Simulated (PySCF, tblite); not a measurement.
Isomers of C5H13ClOSi2. Computed values, GFN2-xTB/tblite, gas phase, harmonic and unscaled. This tight-binding method is rough: wavenumbers can miss measured ones by several per cent, in bad cases by 10 to 20. Modes of hydrogen on silicon can be 10 to 20 % off. One conformer each.

Electronic energies: PBE0/pcSseg-1 single points on the GFN2-xTB geometries (PySCF, gas phase).

```csv
SMILES,"electronic energy, lowest = 0 (kJ/mol)"
CC(C)[C@@H]1C[SiH2]O[Si@@H]1Cl,23.8
CC(C)[C@@H]1C[SiH2]O[Si@H]1Cl,27.3
C=C(Cl)[SiH2]OC[SiH](C)C,354.6
C=C(Cl)CO[SiH2][SiH](C)C,366.3
CCO/C(=C/[SiH3])[SiH2]CCl,501.3
CC/C(=C\[SiH2]OC)[SiH2]Cl,274.8
C[C@@H]1CC[Si@@](Cl)(O[SiH3])C1,0.0
[SiH3]O[Si@H](Cl)CC1CCC1,123.6
```

Question: How do GFN2-xTB zero-point energies change the relative energies?

Answer: 
```json
{"SMILES": "C[C@@H]1CC[Si@@](Cl)(O[SiH3])C1", "ZPE (kJ/mol)": "444.3", "of it from modes above 1550 cm⁻¹": "220.0", "electronic (kJ/mol)": "0.0", "with ZPE, lowest = 0 (kJ/mol)": "0.0", "lowest mode (cm⁻¹)": "11", "rings": "1"}
{"SMILES": "CC(C)[C@@H]1C[SiH2]O[Si@@H]1Cl", "ZPE (kJ/mol)": "447.0", "of it from modes above 1550 cm⁻¹": "220.9", "electronic (kJ/mol)": "23.8", "with ZPE, lowest = 0 (kJ/mol)": "26.5", "lowest mode (cm⁻¹)": "59", "rings": "1"}
{"SMILES": "CC(C)[C@@H]1C[SiH2]O[Si@H]1Cl", "ZPE (kJ/mol)": "446.8", "of it from modes above 1550 cm⁻¹": "220.6", "electronic (kJ/mol)": "27.3", "with ZPE, lowest = 0 (kJ/mol)": "29.9", "lowest mode (cm⁻¹)": "56", "rings": "1"}
{"SMILES": "[SiH3]O[Si@H](Cl)CC1CCC1", "ZPE (kJ/mol)": "438.0", "of it from modes above 1550 cm⁻¹": "215.7", "electronic (kJ/mol)": "123.6", "with ZPE, lowest = 0 (kJ/mol)": "117.3", "lowest mode (cm⁻¹)": "20", "rings": "1"}
{"SMILES": "CC/C(=C\\[SiH2]OC)[SiH2]Cl", "ZPE (kJ/mol)": "429.0", "of it from modes above 1550 cm⁻¹": "224.3", "electronic (kJ/mol)": "274.8", "with ZPE, lowest = 0 (kJ/mol)": "259.5", "lowest mode (cm⁻¹)": "15i", "rings": "0"}
{"SMILES": "C=C(Cl)[SiH2]OC[SiH](C)C", "ZPE (kJ/mol)": "424.7", "of it from modes above 1550 cm⁻¹": "231.0", "electronic (kJ/mol)": "354.6", "with ZPE, lowest = 0 (kJ/mol)": "335.1", "lowest mode (cm⁻¹)": "16", "rings": "0"}
{"SMILES": "C=C(Cl)CO[SiH2][SiH](C)C", "ZPE (kJ/mol)": "425.8", "of it from modes above 1550 cm⁻¹": "229.3", "electronic (kJ/mol)": "366.3", "with ZPE, lowest = 0 (kJ/mol)": "347.7", "lowest mode (cm⁻¹)": "16", "rings": "0"}
{"SMILES": "CCO/C(=C/[SiH3])[SiH2]CCl", "ZPE (kJ/mol)": "417.0", "of it from modes above 1550 cm⁻¹": "220.2", "electronic (kJ/mol)": "501.3", "with ZPE, lowest = 0 (kJ/mol)": "474.0", "lowest mode (cm⁻¹)": "22", "rings": "0"}
```

The zero-point energies span 30.0 kJ/mol, from `CCO/C(=C/[SiH3])[SiH2]CCl` to `CC(C)[C@@H]1C[SiH2]O[Si@@H]1Cl`. Slightly imaginary modes are left out of the zero-point energy: `CC/C(=C\[SiH2]OC)[SiH2]Cl` 14.6i cm⁻¹. The order is unchanged.

Question: And how do the electronic energies of GFN2-xTB itself compare?

Answer: `C[C@@H]1CC[Si@@](Cl)(O[SiH3])C1` 0.0; `CC(C)[C@@H]1C[SiH2]O[Si@@H]1Cl` 19.6; `CC(C)[C@@H]1C[SiH2]O[Si@H]1Cl` 18.3; `[SiH3]O[Si@H](Cl)CC1CCC1` 26.4; `CC/C(=C\[SiH2]OC)[SiH2]Cl` 256.4; `C=C(Cl)[SiH2]OC[SiH](C)C` 415.7; `C=C(Cl)CO[SiH2][SiH](C)C` 407.4; `CCO/C(=C/[SiH3])[SiH2]CCl` 525.1 kJ/mol, lowest = 0. Against the energies above, taken from the same isomer `C[C@@H]1CC[Si@@](Cl)(O[SiH3])C1`, the largest difference is 97.2 kJ/mol.

Wall-clock times with 22 atoms in the input: PBE0/pcSseg-1 NMR shielding in PySCF (8 runs), 92 s to 2.3 min each. They ran on one thread of Arm Neoverse N1 or Intel Xeon at 2.7 GHz. The hosts were shared with other jobs, which can slow a run.
